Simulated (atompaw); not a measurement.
## Pseudopotential generation for potassium (K): PAW (atompaw), PBE, scalar-relativistic.

The input file (atompaw 4.2.0.5):

```
K 19
GGA-PBE scalarrelativistic loggrid 1500 logderivrange -2 5 176
4 4 0 0 0 0
4 0 1
4 1 0
0 0 0
c
c
c
v
c
c
v
2
3.00 2.30 2.75 2.60
y
0.35
n
y
5.05
n
y
-0.05
n
custom rrkj gramschmidtortho besselshape
3 0 troulliermartins
3.00
3.00
3.00
3.00
3.00
PWSCFOUT
UPFDX 0.0125d0 UPFXMIN -7.d0 UPFZMESH 19.d0
END
```

Command:

```bash
atompaw < K.input > K.log
```

Resulting log (summary file):

```
[... start of the log left out ...]
 Total energy
   Total                    :    -1204.17354431443368
   Valence                  :      -66.76826612574433

 PAW parameters:
       lmax =            2
         rc =    3.0079984060674043
        irc =         1095
   rc_shape =    2.3023308941319285
    rc_vloc =    2.7515338895680177
    rc_core =    2.5998337502333788
   Vloc: Norm-conserving Troullier-Martins with l= 3;e=   0.0000E+00
   Projector type: RRKJ pseudization + Gram-Schmidt ortho.
   Bessel compensation charge shape zeroed at   2.3023E+00

 Number of basis functions     5
 No.   n  nodes  l      Energy         Cp coeff         Occ
  1    4    3    0   -0.1704459E+00  0.1000000E+01  0.1000000E+01
  2  999    4    0    0.3500000E+00  0.2565443E+00  0.0000000E+00
  3    4    2    1   -0.5913518E-01  0.1000000E+01  0.0000000E+00
  4  999    3    1    0.5050000E+01  0.2384417E+01  0.0000000E+00
  5  999    0    2   -0.5000000E-01  0.1000000E+01  0.0000000E+00

 Eigenvalues of overlap operator (in the basis of projectors):
    1       -1.46986421E+00
    2        9.41322678E-02
    3        4.53107195E+00
    4        5.15789824E+00
    5        6.85669146E+01

The overlap operator has at least one negative eigenvalue!
It might be not positive definite...
Program is stopping.
This probably means that your projectors are too similar
or that your PAW basis is incomplete.
Advice: try to change your input parameters (f.i. : reference energies).
```

The run stopped because the overlap operator built from these waves and projectors is not positive definite.

The run took about 1.9 s on one core of a shared server CPU.
